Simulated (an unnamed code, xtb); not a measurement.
**Two structures of CH2AlCl2F**

We compare X, a singlet given by its coordinates, with Y, `[F][Al]([Cl])[CH2]Cl`, a singlet. Both are isolated molecules in the gas phase, relaxed with B3LYP/6-31G*; the shapes shown needn't be the lowest conformers.

X (Å):

| atom | x (Å) | y (Å) | z (Å) |
| --- | --- | --- | --- |
| C | -1.0302 | 2.2405 | -0.6005 |
| Al | 0.8877 | 1.9607 | -0.4639 |
| Cl | 2.1699 | 2.3800 | -2.0737 |
| Cl | -1.1721 | 0.4628 | -1.1953 |
| F | 1.5458 | 1.4112 | 0.9488 |
| H | -1.6355 | 2.3100 | 0.3030 |
| H | -1.4398 | 2.8629 | -1.3954 |

Close contacts (Å): C1–Al2 1.94, C1–Cl4 1.88, Al2–Cl3 2.10, Al2–Cl4 2.65, Al2–F5 1.65, C1–H6 1.09, C1–H7 1.09.

Y (Å):

```xyz
7

C     0.9096    0.5809    2.1750
Al   -0.1628   -0.9777    2.7111
Cl   -2.2195   -0.9427    3.1061
Cl   -0.0625    2.1108    2.0781
F     0.6313   -2.4212    2.8562
H     1.3681    0.4238    1.1938
H     1.7257    0.7578    2.8823
```

Runs give these differences E(Y) − E(X): GFN2-xTB +18.5 kJ/mol; HF/STO-3G −11.9 kJ/mol (at GFN2-xTB geometries); r2SCAN-D4/def2-SVP +11.0 kJ/mol (at GFN2-xTB geometries).

Task: Which of the two would you expect CCSD(T)/def2-SVP + ΔMP2/def2-TZVPP electronic energies to favour?

Result: Structure X; the calculation gives E(Y) − E(X) = +10.9 kJ/mol.

How the difference moves with the method:

```tsv
level	geometry	E(Y) − E(X) (kJ/mol)	departure from the last row (kJ/mol)	job, with rough time for the two
GFN2-xTB	GFN2-xTB	+18.5	+7.6	optimisation
HF/STO-3G	GFN2-xTB	−11.9	−22.8	single point, 2 s
r2SCAN-D4/def2-SVP	GFN2-xTB	+11.0	+0.1	single point, 12 s
B3LYP/6-31G*	B3LYP/6-31G*	+7.1	−3.7	optimisation, 2.4 min
HF/def2-SVP	B3LYP/6-31G*	+8.6	−2.3	part of the CCSD(T) run
MP2/def2-SVP	B3LYP/6-31G*	+9.0	−1.9	part of the CCSD(T) run
CCSD(T)/def2-SVP	B3LYP/6-31G*	+10.4	−0.5	single point
CCSD(T)/def2-SVP + ΔMP2/def2-TZVPP	B3LYP/6-31G*	+10.9		single point, 55 s
```

HF/STO-3G puts the two in the other order. The largest departure from CCSD(T)/def2-SVP + ΔMP2/def2-TZVPP is that of HF/STO-3G, 22.8 kJ/mol. A small imaginary or near-zero mode remains, so no thermal terms are given. The last row adds to CCSD(T) the change of the MP2 difference between the two basis sets, here +0.5 kJ/mol.

The correlated steps freeze 17 core orbitals. Programs: unnamed code, xtb 6.7.1; the last row on 1 thread of AMD EPYC (Zen 3) on a shared host.

Wall time of the runs with 7 atoms in the input: unnamed code (12 runs), 0.93 s to 5.1 min each. They ran on one thread of AMD EPYC (Zen 3). Each time covers all that its run computed. The machines were shared, and the unnamed code was a development build.
